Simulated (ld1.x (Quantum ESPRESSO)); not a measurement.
**Varying the RRKJ potential for ytterbium (Yb)**

Base potential:

* Element: Yb (Z = 70)
* Generator: ld1.x (Quantum ESPRESSO) 7.5
* Type: norm-conserving RRKJ (Kleinman–Bylander form)
* Functional: PBE
* Relativity: scalar-relativistic
* Frozen core: [Xe]
* Valence charge: 16
* Reference configuration: 4f14 5d0 6s1 6p0 (charge +1)
* Partial waves: 6p (bound, empty): rc 3.70 bohr; 5d (bound, empty): rc 3.00 bohr; 4f (bound): rc 1.20 bohr; 6s (bound): rc 3.15 bohr
* Local potential: the s channel
* Core correction: a·sin(br)/r model core inside 1.20 bohr

All-electron outer shells of the reference configuration (PBE, scalar-relativistic, ld1.x):

```json
{"shell": "5s", "level (eV)": "-61.73", "outermost node (bohr)": "0.58", "outermost maximum (bohr)": "1.07"}
{"shell": "5p", "level (eV)": "-34.22", "outermost node (bohr)": "0.62", "outermost maximum (bohr)": "1.24"}
{"shell": "4f", "level (eV)": "-9.74", "outermost node (bohr)": "–", "outermost maximum (bohr)": "0.49"}
{"shell": "6s", "level (eV)": "-9.28", "outermost node (bohr)": "1.46", "outermost maximum (bohr)": "3.05"}
{"shell": "5d", "level (eV)": "-6.46", "outermost node (bohr)": "0.70", "outermost maximum (bohr)": "1.97"}
{"shell": "6p", "level (eV)": "-5.53", "outermost node (bohr)": "1.78", "outermost maximum (bohr)": "4.06"}
```

Cutoffs, loose and tight: the cutoffs (Ry, on a coarse ladder) from which the occupation-weighted sum of valence levels, in a spherical-Bessel basis at the reference potential, stays within 10 and 1 mRy of its value at 400 Ry. They do not see the model core or the augmentation charge, which bear on the density cutoff. Test errors are all-electron minus pseudo excitation energies from the reference, over the configurations 4f14 5d0 6s2 6p0; 4f14 5d0 6s0 6p0; 4f13 5d0 6s0 6p0; 4f14 5d0 6s1 6p1; 4f13 5d1 6s1 6p0; 4f14 5d0.5 6s1.5 6p0; 4f14 5d0 6s0 6p1. A dash means not determined; rows that change the core or the reference have their own tests.

```tsv
change	outcome	cutoff, loose	cutoff, tight	bound ghosts	largest test error (meV)
base	generated	230 Ry	300 Ry	none	no test is counted, since the test run did not reproduce the reference configuration
wave 6p (bound): rc 3.70 bohr becomes 6p (bound): rc 2.34 bohr	failed: compute_chi: n is too large	–	–	–	–
wave 6p (bound): rc 3.70 bohr becomes 6p (bound): rc 2.78 bohr	failed: compute_chi: n is too large	–	–	–	–
wave 6p (bound): rc 3.70 bohr becomes 6p (bound): rc 3.10 bohr	generated	230 Ry	300 Ry	none	no test is counted, since the test run did not reproduce the reference configuration
wave 6p (bound): rc 3.70 bohr becomes 6p (bound): rc 3.48 bohr	generated	230 Ry	300 Ry	none	no test is counted, since the test run did not reproduce the reference configuration
wave 6p (bound): rc 3.70 bohr becomes 6p (bound): rc 3.96 bohr	failed: compute_phi: phi has nodes before r_c	–	–	–	–
wave 6p (bound): rc 3.70 bohr becomes 6p (bound): rc 4.38 bohr	failed: compute_phi: phi has nodes before r_c	–	–	–	–
wave 6p (bound): rc 3.70 bohr becomes 6p (bound): rc 4.80 bohr	generated	230 Ry	300 Ry	none	no test is counted, since the test run did not reproduce the reference configuration
wave 6p (bound): rc 3.70 bohr becomes 6p (bound): rc 5.12 bohr	generated	230 Ry	300 Ry	none	no test is counted, since the test run did not reproduce the reference configuration
wave 6p (bound): rc 3.70 bohr becomes 6p (bound): rc 5.60 bohr	generated	230 Ry	300 Ry	none	no test is counted, since the test run did not reproduce the reference configuration
```

Reading the sweep of the p radius (base included, trends over the rows without a ghost): The loose cutoff stays near 230 Ry. The generation fails at 2.34, 2.78, 3.96, 4.38 bohr.

Time and hardware: 10 timed runs behind this (4 unconverged or failed) lasted 0.65 to 13 s of wall time each (median 7.1 s), on one thread (processor not recorded).
